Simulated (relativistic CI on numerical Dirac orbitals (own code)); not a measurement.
## Slater and spin-orbit integrals, Lr³⁺

These numbers are calculated, not measured: Dirac-Coulomb-Breit CI, KLI orbitals optimised for each configuration, model QED, valence Slater integrals scaled by 0.85, P86 correlation energy added to each configuration (own radial code, finite nucleus).

Slater integrals F^k, G^k are unscaled and averaged over j, outside the closed core [Xe] 4f14 5d10 6s2; ζ comes from projecting the Hamiltonian with its Breit term on Σ l·s of the shell.

- 5f¹³6p⁶7s: ζ(5f) = 5938.5, G^3(5f,7s) = 4900.2 cm⁻¹; <r>(5f) = 0.9595, <r^2>(5f) = 1.101, <r>(7s) = 2.795, <r^2>(7s) = 8.677 (bohr units).
- 5f¹³6p⁶6d: ζ(5f) = 5947.6, F^2(5f,6d) = 34494, F^4(5f,6d) = 17572, G^1(5f,6d) = 16021, G^3(5f,6d) = 12783, G^5(5f,6d) = 9850.9, ζ(6d) = 2915.7 cm⁻¹; <r>(5f) = 0.9622, <r^2>(5f) = 1.109, <r>(6d) = 2.171, <r^2>(6d) = 5.377 (bohr units).
- 5f¹⁴6p⁵6d: ζ(6p) = 106620, F^2(6p,6d) = 49087, G^1(6p,6d) = 52261, G^3(6p,6d) = 32881, ζ(6d) = 2874.3 cm⁻¹; <r>(6p) = 1.456, <r^2>(6p) = 2.395, <r>(6d) = 2.203, <r^2>(6d) = 5.539 (bohr units).

In this model ζ of a weakly bound d, f or g electron outside closed shells comes out too small, for d by up to a factor of two or three and at times with the wrong sign; that of an outer p electron is too small as well.

Correlation outside the listed configurations is missing or only estimated: errors of thousands of cm⁻¹ between configurations and terms are usual at this charge. Rates and lifetimes follow the computed energies and can be off by large factors. The fine structure of a lone outer electron comes out too small, for d and f at times inverted, and misplaced configurations move strength between like terms.

Averages of the first 10 configurations, taken without configuration mixing, which lowers the lowest level and can move excited configurations by several eV; other configurations of the list can lie among them:

```csv
Configuration,Parity,States,Average energy above the lowest level (eV)
5f¹⁴6p⁶,even,1,0.1
5f¹³6p⁶7s,odd,28,13.5
5f¹³6p⁶6d,odd,140,13.7
5f¹⁴6p⁵6d,odd,60,34.9
5f¹³6p⁶7p,even,84,21.3
5f¹³6p⁶5g,odd,252,35.6
5f¹³6p⁶8s,odd,28,28.3
5f¹³6p⁶7d,odd,140,29.2
5f¹³6p⁶6f,even,196,30.4
5f¹⁴6p⁵6f,even,84,51.0
```

Cost: the calculation behind this took 2.9 s of wall time on one thread of Arm Neoverse N1. The host was shared, so the time is rough.
